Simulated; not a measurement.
Results of a calculation; reference values are marked as such.
Species: the cerium ion Ce4+. Configuration: [Kr] 4d10 5s2 5p5.75 6p0.25 (fractional occupations, a model configuration).

Code: a radial shooting solver on a logarithmic mesh with Libxc functionals. Model: scalar-relativistic Kohn-Sham, HCTH/407, spin-polarised, spherical densities, point nucleus; open shells are filled with parallel spins first (spin-orbit coupling, left out, can overturn this in heavy ions).

Energy parts (hartree):
| part | energy |
|---|---|
| total | -8862.6804 |
| kinetic | 9393.2502 |
| electron-nucleus | -21375.6390 |
| Hartree | 3332.8827 |
| exchange-correlation | -213.1744 |

Orbitals (lengths in bohr, moments of r in powers of bohr; r(90%) holds 90 % of the orbital's charge):
[
 {"orbital": "1s up", "occ.": "1", "eigenvalue (hartree)": "-1481.247", "<r>": "0.02458", "<r^2>": "0.0008214", "<r^4>": "1.778e-06", "r(90%)": "0.0443"},
 {"orbital": "1s down", "occ.": "1", "eigenvalue (hartree)": "-1481.246", "<r>": "0.02458", "<r^2>": "0.0008214", "<r^4>": "1.778e-06", "r(90%)": "0.0443"},
 {"orbital": "2s up", "occ.": "1", "eigenvalue (hartree)": "-238.9311", "<r>": "0.1052", "<r^2>": "0.01307", "<r^4>": "0.0002931", "r(90%)": "0.163"},
 {"orbital": "2s down", "occ.": "1", "eigenvalue (hartree)": "-238.9305", "<r>": "0.1052", "<r^2>": "0.01307", "<r^4>": "0.0002931", "r(90%)": "0.163"},
 {"orbital": "2p up", "occ.": "3", "eigenvalue (hartree)": "-214.2763", "<r>": "0.09236", "<r^2>": "0.01041", "<r^4>": "0.0002144", "r(90%)": "0.150"},
 {"orbital": "2p down", "occ.": "3", "eigenvalue (hartree)": "-214.2753", "<r>": "0.09236", "<r^2>": "0.01041", "<r^4>": "0.0002144", "r(90%)": "0.150"},
 {"orbital": "3s up", "occ.": "1", "eigenvalue (hartree)": "-52.91720", "<r>": "0.2785", "<r^2>": "0.08864", "<r^4>": "0.01189", "r(90%)": "0.409"},
 {"orbital": "3s down", "occ.": "1", "eigenvalue (hartree)": "-52.91636", "<r>": "0.2785", "<r^2>": "0.08864", "<r^4>": "0.01188", "r(90%)": "0.409"},
 {"orbital": "3p up", "occ.": "3", "eigenvalue (hartree)": "-45.06981", "<r>": "0.2765", "<r^2>": "0.08860", "<r^4>": "0.01240", "r(90%)": "0.414"},
 {"orbital": "3p down", "occ.": "3", "eigenvalue (hartree)": "-45.06885", "<r>": "0.2765", "<r^2>": "0.08860", "<r^4>": "0.01240", "r(90%)": "0.414"},
 {"orbital": "3d up", "occ.": "5", "eigenvalue (hartree)": "-33.92007", "<r>": "0.2532", "<r^2>": "0.07558", "<r^4>": "0.01027", "r(90%)": "0.396"},
 {"orbital": "3d down", "occ.": "5", "eigenvalue (hartree)": "-33.91914", "<r>": "0.2532", "<r^2>": "0.07557", "<r^4>": "0.01027", "r(90%)": "0.396"},
 {"orbital": "4s up", "occ.": "1", "eigenvalue (hartree)": "-12.09505", "<r>": "0.6345", "<r^2>": "0.4539", "<r^4>": "0.2985", "r(90%)": "0.910"},
 {"orbital": "4s down", "occ.": "1", "eigenvalue (hartree)": "-12.09349", "<r>": "0.6345", "<r^2>": "0.4538", "<r^4>": "0.2984", "r(90%)": "0.910"},
 {"orbital": "4p up", "occ.": "3", "eigenvalue (hartree)": "-9.51757", "<r>": "0.6704", "<r^2>": "0.5104", "<r^4>": "0.3877", "r(90%)": "0.973"},
 {"orbital": "4p down", "occ.": "3", "eigenvalue (hartree)": "-9.51597", "<r>": "0.6703", "<r^2>": "0.5103", "<r^4>": "0.3874", "r(90%)": "0.973"},
 {"orbital": "4d up", "occ.": "5", "eigenvalue (hartree)": "-5.79933", "<r>": "0.7341", "<r^2>": "0.6234", "<r^4>": "0.6251", "r(90%)": "1.10"},
 {"orbital": "4d down", "occ.": "5", "eigenvalue (hartree)": "-5.79717", "<r>": "0.7338", "<r^2>": "0.6229", "<r^4>": "0.6236", "r(90%)": "1.10"},
 {"orbital": "5s up", "occ.": "1", "eigenvalue (hartree)": "-2.97722", "<r>": "1.449", "<r^2>": "2.345", "<r^4>": "7.828", "r(90%)": "2.06"},
 {"orbital": "5s down", "occ.": "1", "eigenvalue (hartree)": "-2.96543", "<r>": "1.450", "<r^2>": "2.351", "<r^4>": "7.903", "r(90%)": "2.06"},
 {"orbital": "5p up", "occ.": "3", "eigenvalue (hartree)": "-2.27743", "<r>": "1.623", "<r^2>": "2.953", "<r^4>": "12.62", "r(90%)": "2.32"},
 {"orbital": "5p down", "occ.": "2.75", "eigenvalue (hartree)": "-2.26707", "<r>": "1.630", "<r^2>": "2.983", "<r^4>": "12.96", "r(90%)": "2.34"},
 {"orbital": "6p up", "occ.": "0.25", "eigenvalue (hartree)": "-0.89435", "<r>": "3.535", "<r^2>": "13.92", "<r^4>": "270.6", "r(90%)": "5.00"},
 {"orbital": "6p down", "occ.": "0", "eigenvalue (hartree)": "-0.87262", "<r>": "3.042", "<r^2>": "10.17", "<r^4>": "133.0", "r(90%)": "4.08"}
]

The highest occupied level is 6p up at -24.337 eV. Summed over all electrons, <r^2> = 37.00 bohr^2, which gives a Langevin (diamagnetic) susceptibility term of -29.3 x 10^-6 cm^3/mol. The density falls to 0.001 e/bohr^3 at r = 3.55 bohr.

Cost: the run behind this needed 0.34 s on one thread (processor not recorded).
